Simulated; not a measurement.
Results of a calculation; reference values are marked as such.
All-electron atom: Cs in [Kr] 4d10 5s2 5p4 6s1 6p2 (not the ground configuration).

Code: a radial shooting solver on a logarithmic mesh with Libxc functionals. Model: non-relativistic Kohn-Sham, exchange-only B88, spin-unpolarised, spherical densities, point nucleus; relativity is left out, which matters for an element this heavy.

Energy parts (hartree):
| part | energy |
|---|---|
| total | -7552.7488 |
| kinetic | 7552.7488 |
| electron-nucleus | -17887.0475 |
| Hartree | 2965.1197 |
| exchange | -183.5697 |

Orbitals (lengths in bohr, moments of r in powers of bohr; r(max) is where P^2 peaks):
[
 {"orbital": "1s", "occ.": "2", "eigenvalue (hartree)": "-1258.592", "r(max)": "0.01830", "<1/r>": "54.47", "<r>": "0.02763", "<r^2>": "0.001021"},
 {"orbital": "2s", "occ.": "2", "eigenvalue (hartree)": "-192.5506", "r(max)": "0.1009", "<1/r>": "12.53", "<r>": "0.1187", "<r^2>": "0.01653"},
 {"orbital": "2p", "occ.": "6", "eigenvalue (hartree)": "-181.4840", "r(max)": "0.07881", "<1/r>": "12.55", "<r>": "0.1010", "<r^2>": "0.01238"},
 {"orbital": "3s", "occ.": "2", "eigenvalue (hartree)": "-40.27683", "r(max)": "0.2861", "<1/r>": "4.603", "<r>": "0.3133", "<r^2>": "0.1119"},
 {"orbital": "3p", "occ.": "6", "eigenvalue (hartree)": "-35.56727", "r(max)": "0.2727", "<1/r>": "4.532", "<r>": "0.3034", "<r^2>": "0.1065"},
 {"orbital": "3d", "occ.": "10", "eigenvalue (hartree)": "-26.80001", "r(max)": "0.2212", "<1/r>": "4.407", "<r>": "0.2740", "<r^2>": "0.08852"},
 {"orbital": "4s", "occ.": "2", "eigenvalue (hartree)": "-7.85013", "r(max)": "0.6699", "<1/r>": "1.911", "<r>": "0.7244", "<r^2>": "0.5919"},
 {"orbital": "4p", "occ.": "6", "eigenvalue (hartree)": "-6.15402", "r(max)": "0.6846", "<1/r>": "1.814", "<r>": "0.7518", "<r^2>": "0.6426"},
 {"orbital": "4d", "occ.": "10", "eigenvalue (hartree)": "-3.22068", "r(max)": "0.7179", "<1/r>": "1.592", "<r>": "0.8299", "<r^2>": "0.8005"},
 {"orbital": "5s", "occ.": "2", "eigenvalue (hartree)": "-1.21764", "r(max)": "1.583", "<1/r>": "0.7460", "<r>": "1.751", "<r^2>": "3.440"},
 {"orbital": "5p", "occ.": "4", "eigenvalue (hartree)": "-0.77842", "r(max)": "1.746", "<1/r>": "0.6568", "<r>": "1.975", "<r^2>": "4.406"},
 {"orbital": "6s", "occ.": "1", "eigenvalue (hartree)": "-0.15248", "r(max)": "4.051", "<1/r>": "0.2777", "<r>": "4.549", "<r^2>": "23.26"},
 {"orbital": "6p", "occ.": "2", "eigenvalue (hartree)": "-0.07129", "r(max)": "4.909", "<1/r>": "0.2203", "<r>": "5.708", "<r^2>": "36.98"}
]

The highest occupied level is 6p at -1.940 eV. Summed over all electrons, <r^2> = 136.6 bohr^2, which gives a Langevin (diamagnetic) susceptibility term of -108 x 10^-6 cm^3/mol.

Run time: the calculation behind this took 0.11 s on one thread (processor not recorded).
